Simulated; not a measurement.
Species: the holmium ion Ho3+. Configuration: [Xe] 4f10.

All-electron calculation, scalar-relativistic Kohn-Sham, r2SCAN, spin-polarised, spherical densities, finite nucleus; open shells are filled with parallel spins first (spin-orbit coupling, left out, can overturn this in heavy ions); meta-GGA in the generalised Kohn-Sham scheme; Fermi nuclear charge, rms radius 5.2022 fm. Program: a radial shooting solver on a logarithmic mesh with Libxc functionals.

Energy parts (hartree):
part                       energy
total                 -12615.0053
kinetic                13641.5482
electron-nucleus      -30838.2104
Hartree                 4851.5355
exchange-correlation    -269.8786

Orbitals (lengths in bohr, moments of r in powers of bohr; <r^-3> diverges for s and p1/2):
orbital	occ.	eigenvalue (hartree)	<r^-3>	<1/r>
1s up	1	-2043.278	-	76.04
1s down	1	-2043.278	-	76.04
2s up	1	-343.6130	-	17.70
2s down	1	-343.6129	-	17.70
2p up	3	-304.4309	13550	16.38
2p down	3	-304.4304	13550	16.38
3s up	1	-78.04989	-	6.530
3s down	1	-77.96798	-	6.535
3p up	3	-66.01551	2908	6.104
3p down	3	-65.93355	2913	6.109
3d up	5	-50.72729	386.0	5.778
3d down	5	-50.66421	386.7	5.783
4s up	1	-16.62997	-	2.747
4s down	1	-16.45259	-	2.745
4p up	3	-12.64615	651.2	2.519
4p down	3	-12.46970	649.9	2.517
4d up	5	-7.24055	73.02	2.226
4d down	5	-7.06448	72.76	2.223
5s up	1	-3.03254	-	1.062
5s down	1	-2.95510	-	1.044
5p up	3	-2.05883	90.75	0.9039
5p down	3	-2.00624	85.97	0.8867
4f up	7	-1.35018	10.56	1.678
4f down	3	-1.19126	10.23	1.647

The highest occupied level is 4f down at -32.416 eV. Spin moment in Bohr magnetons: 4. For comparison, the ionisation energy in NIST's Atomic Spectra Database is 42.5 eV (semi-empirical). In exact Kohn-Sham theory the highest level is minus the ionisation energy, but local and semilocal functionals leave it too shallow, through self-interaction and a potential that decays too fast; potentials with the right tail come closer. The density falls to 0.001 e/bohr^3 at r = 3.14 bohr. Summed over all electrons, <r^2> = 33.57 bohr^2, which gives a Langevin (diamagnetic) susceptibility term of -26.6 x 10^-6 cm^3/mol.

The run behind this took 0.24 s of wall time on one thread (processor not recorded).
